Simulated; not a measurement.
Species: Mc. Configuration: [Rn] 5f14 6d10 7s2 7p3 (a chosen configuration; the ground configuration is not known).

Calculated with a radial shooting solver on a logarithmic mesh with Libxc functionals: Dirac Kohn-Sham, exchange-only PBE, spin-unpolarised, spherical densities, point nucleus; open shells fill j = l - 1/2 first.

Energy parts (hartree):
| part | energy |
|---|---|
| total | -51215.7468 |
| kinetic | 78337.1556 |
| electron-nucleus | -146811.4128 |
| Hartree | 17999.1251 |
| exchange | -740.6147 |

Orbitals (lengths in bohr, moments of r in powers of bohr; <r^-3> diverges for s and p1/2; r(max) is where P^2 peaks):
| orbital | occ. | eigenvalue (hartree) | r(max) | <1/r> | <r^2> | <r^-3> |
|---|---|---|---|---|---|---|
| 1s1/2 | 2 | -7651.217 | 0.004770 | 209.4 | 0.0001248 | - |
| 2s1/2 | 2 | -1577.106 | 0.03245 | 56.59 | 0.001769 | - |
| 2p1/2 | 2 | -1526.995 | 0.02079 | 56.01 | 0.001134 | - |
| 2p3/2 | 4 | -1058.074 | 0.03350 | 29.68 | 0.002289 | 82190 |
| 3s1/2 | 2 | -424.8243 | 0.09428 | 19.40 | 0.01185 | - |
| 3p1/2 | 2 | -403.0769 | 0.08580 | 19.15 | 0.01037 | - |
| 3p3/2 | 4 | -289.0028 | 0.1103 | 12.14 | 0.01639 | 22640 |
| 3d3/2 | 4 | -259.6917 | 0.08317 | 12.04 | 0.01195 | 4110 |
| 3d5/2 | 6 | -241.1196 | 0.08900 | 11.09 | 0.01345 | 2666 |
| 4s1/2 | 2 | -123.0247 | 0.2094 | 8.134 | 0.05340 | - |
| 4p1/2 | 2 | -112.8462 | 0.2043 | 7.964 | 0.05193 | - |
| 4p3/2 | 4 | -80.04731 | 0.2489 | 5.595 | 0.07598 | 6724 |
| 4d3/2 | 4 | -65.70257 | 0.2349 | 5.427 | 0.07174 | 1201 |
| 4d5/2 | 6 | -60.63112 | 0.2460 | 5.088 | 0.07840 | 748.7 |
| 4f5/2 | 6 | -41.84498 | 0.2002 | 4.879 | 0.06648 | 205.5 |
| 4f7/2 | 8 | -40.33973 | 0.2049 | 4.754 | 0.06937 | 185.0 |
| 5s1/2 | 2 | -32.84639 | 0.4162 | 3.735 | 0.2047 | - |
| 5p1/2 | 2 | -28.35100 | 0.4204 | 3.598 | 0.2126 | - |
| 5p3/2 | 4 | -18.77507 | 0.5032 | 2.685 | 0.3065 | 1957 |
| 5d3/2 | 4 | -12.66414 | 0.5177 | 2.486 | 0.3416 | 318.8 |
| 5d5/2 | 6 | -11.35167 | 0.5402 | 2.346 | 0.3733 | 194.5 |
| 5f5/2 | 6 | -4.08040 | 0.5730 | 1.995 | 0.4900 | 41.06 |
| 5f7/2 | 8 | -3.78933 | 0.5849 | 1.943 | 0.5134 | 36.33 |
| 6s1/2 | 2 | -6.39800 | 0.8153 | 1.676 | 0.8224 | - |
| 6p1/2 | 2 | -4.74394 | 0.8541 | 1.553 | 0.9326 | - |
| 6p3/2 | 4 | -2.61148 | 1.045 | 1.163 | 1.450 | 407.6 |
| 6d3/2 | 4 | -0.78605 | 1.220 | 0.9134 | 2.337 | 45.23 |
| 6d5/2 | 6 | -0.60756 | 1.292 | 0.8447 | 2.714 | 25.65 |
| 7s1/2 | 2 | -0.59507 | 1.813 | 0.6294 | 4.869 | - |
| 7p1/2 | 2 | -0.24267 | 2.113 | 0.4995 | 7.786 | - |
| 7p3/2 | 1 | -0.07584 | 3.056 | 0.3113 | 20.08 | 21.94 |

The highest occupied level is 7p3/2 at -2.064 eV. The density falls to 0.001 e/bohr^3 at r = 4.74 bohr. Summed over all electrons, <r^2> = 95.53 bohr^2, which gives a Langevin (diamagnetic) susceptibility term of -75.7 x 10^-6 cm^3/mol.

Timing: the run behind this needed 0.33 s on one thread (processor not recorded).
